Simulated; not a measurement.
Results of a calculation; reference values are marked as such.
No24+, configuration [Xe] 4f14 5d10.

Code: a radial shooting solver on a logarithmic mesh with Libxc functionals. Model: Dirac Kohn-Sham, BLYP, spin-unpolarised, spherical densities, finite nucleus; Fermi nuclear charge, rms radius 5.9 fm (estimated from 0.836 A^(1/3) + 0.57 fm).

Energy parts (eV):
total: -994809.12
kinetic: 1300906.79
electron-nucleus: -2597059.18
Hartree: 316584.72
exchange-correlation: -15241.45

Orbitals (lengths in bohr, moments of r in powers of bohr; r(max) is where P^2 peaks):
orbital  occ.  eigenvalue (eV)       <r^4>    r(max)  small-component weight
1s1/2       2        -150081.5   1.108e-07  0.006636                1.63e-01
2s1/2       2        -29681.33  0.00001418   0.04114                3.92e-02
2p1/2       2        -28796.03   7.780e-06   0.02831                3.96e-02
2p3/2       4        -22309.11  0.00001798   0.03864                3.18e-02
3s1/2       2        -8174.245   0.0005034    0.1170                1.37e-02
3p1/2       2        -7757.240   0.0004165    0.1074                1.37e-02
3p3/2       4        -6221.845   0.0007629    0.1276                1.14e-02
3d3/2       4        -5566.437   0.0004696   0.09729                1.13e-02
3d5/2       6        -5276.242   0.0005534    0.1025                1.07e-02
4s1/2       2        -2628.813    0.009637    0.2588                5.19e-03
4p1/2       2        -2432.627    0.009505    0.2536                5.10e-03
4p3/2       4        -2009.102     0.01612    0.2914                4.22e-03
4d3/2       4        -1700.142     0.01582    0.2776                4.00e-03
4d5/2       6        -1625.544     0.01812    0.2879                3.81e-03
4f5/2       6        -1219.936     0.01597    0.2385                3.47e-03
4f7/2       8        -1198.761     0.01701    0.2429                3.39e-03
5s1/2       2        -1037.978      0.1384    0.5192                1.93e-03
5p1/2       2        -953.6865      0.1531    0.5270                1.84e-03
5p3/2       4        -832.2505      0.2424    0.5957                1.54e-03
5d3/2       4        -704.5671      0.3060    0.6183                1.37e-03
5d5/2       6        -684.5450      0.3417    0.6372                1.32e-03

The highest occupied level is 5d5/2 at -684.55 eV. Summed over all electrons, <r^2> = 11.35 bohr^2, which gives a Langevin (diamagnetic) susceptibility term of -8.99 x 10^-6 cm^3/mol. The electron density at the nucleus is 1.449e+07 e/bohr^3. The density falls to 0.001 e/bohr^3 at r = 1.60 bohr. For comparison, the ionisation energy in NIST's Atomic Spectra Database is 701 eV (theoretical). In exact Kohn-Sham theory the highest level is minus the ionisation energy, but local and semilocal functionals leave it too shallow, through self-interaction and a potential that decays too fast; potentials with the right tail come closer.

Timing: the run behind this took 0.16 s on one thread (processor not recorded).
